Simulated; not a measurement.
The tantalum ion Ta+, 72 electrons, occupied as [Xe] 4f14 5d3 6s1 (the NIST ground configuration). All-electron calculation, Dirac Kohn-Sham, BLYP, spin-unpolarised, spherical densities, finite nucleus; open shells fill j = l - 1/2 first; Fermi nuclear charge, rms radius 5.3507 fm. Program: a radial shooting solver on a logarithmic mesh with Libxc functionals.

Radial electron density D(r) = 4 pi r^2 rho(r):

```
   r/bohr * D(r) (the largest magnitude, 130, reaches the edge; | marks zero)
  0.00126 |   *
 0.001708 |      *
 0.002314 |          *
 0.003137 |               *
 0.004251 |                      *
 0.005761 |                             *
 0.007808 |                                     *
  0.01058 |                                          *
  0.01434 |                                          *
  0.01944 |                                       *
  0.02634 |                                      *
   0.0357 |                                           *
  0.04838 |                                                     *
  0.06557 |                                                      *
  0.08958 |                                             *
   0.1214 |                                             *
   0.1645 |                                                  *
    0.223 |                                     *
   0.3022 |                         *
   0.4096 |                              *
   0.5551 |                       *
   0.7523 |           *
     1.02 |      *
    1.382 |   *
    1.873 | *
    2.538 |*
     3.44 *
    4.662 *
    6.318 *
    8.563 *
```

D(r) has 4 maxima, at r = 0.0128, 0.0572, 0.159, 0.426 bohr, and minima at 0.0249, 0.103, 0.302 bohr, inside which lie 2.02, 11.10, 29.89 electrons.

Time and hardware: the calculation behind this needed 0.2 s of wall time on one thread (processor not recorded).
